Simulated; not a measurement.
Reactions of CH2F4GeO (`[F][GeH2][O]C(F)(F)F`).

Isolated molecules relaxed with PBE0-D4/def2-TZVP; ΔE leaves out vibrations. CBS: MP2 limit from def2 TZ/QZ plus the TZ coupled-cluster correction, frozen cores. This one scheme is used for every species. Functionals use def2-TZVPP. B3LYP here is the variant with VWN-RPA as its local correlation; programs differ in this. For Ge outer-core shells are correlated without core-valence functions, which leaves a few kJ/mol of doubt a bond. Scalar relativity is left out up to krypton. Each species was taken in one conformer, which may not be the lowest.

| reaction | CCSD/CBS(def2) (kJ/mol) | B3LYP-D4 (kJ/mol) | HF/CBS(def2) (kJ/mol) | PBE0-D4 (kJ/mol) | CCSD(T)/CBS(def2) (kJ/mol) |
| --- | --- | --- | --- | --- | --- |
| `[F][GeH2][O]C(F)(F)F` + CH₃NH₂ → `C[NH][GeH2][F]` + `OC(F)(F)F` | 15 | 19 | 26 | 14 | 15 |
| `[F][GeH2][O]C(F)(F)F` + `Cl[CH2][GeH3]` → `[F][GeH2][CH2]Cl` + `FC(F)(F)[O][GeH3]` | 6 | 4 | 5 | 6 | 6 |
| `[F][GeH2][O]C(F)(F)F` + `BO[SiH2][GeH3]` → `BO[SiH2][GeH2][F]` + `FC(F)(F)[O][GeH3]` | 17 | 13 | 11 | 17 | 18 |
| `[F][GeH2][O]C(F)(F)F` + `C[SiH3]` → `[F][GeH3]` + `C[SiH2]OC(F)(F)F` | -54 | -53 | -54 | -51 | -53 |
| `[F][GeH2][O]C(F)(F)F` + `[OH][GeH3]` → `[F][GeH2][O][GeH3]` + `OC(F)(F)F` | -16 | -13 | -17 | -14 | -16 |
| `[F][GeH2][O]C(F)(F)F` + `O=CO` → `O=COC(F)(F)F` + `[OH][GeH2][F]` | 38 | 42 | 42 | 42 | 37 |
| `[F][GeH2][O]C(F)(F)F` + H₂ → `[F][GeH3]` + `OC(F)(F)F` | 20 | 24 | 12 | 15 | 24 |
| `[F][GeH2][O]C(F)(F)F` + `BCS` → `BC[S][GeH2][F]` + `OC(F)(F)F` | -16 | -16 | -2 | -25 | -18 |
| `[F][GeH2][O]C(F)(F)F` + `N[CH2][GeH2][OH]` → `FC(F)(F)[O][GeH3]` + `N[CH2][GeH]([OH])[F]` | -19 | -20 | -18 | -20 | -19 |
| `[F][GeH2][O]C(F)(F)F` + `C=CS` → `C=CSC(F)(F)F` + `[OH][GeH2][F]` | 36 | 33 | 64 | 35 | 31 |

Largest T1 diagnostic: 0.016, for `O=CO`.

Wall times of runs on species here (2 to 12 atoms): PBE0-D4/def2-TZVPP single point (24 runs), 0.05 to 9.5 s each on 2 to 4 threads, plus one NVIDIA H100 GPU for one of the runs; PBE0-D4/def2-TZVP vibrational analysis (15 runs), 0.15 s to 3.1 min each on 2 to 4 threads. They ran on various AMD EPYC, Arm Neoverse and Intel Xeon processors (where recorded). Some hosts and some GPUs were shared, and the program was a development build.
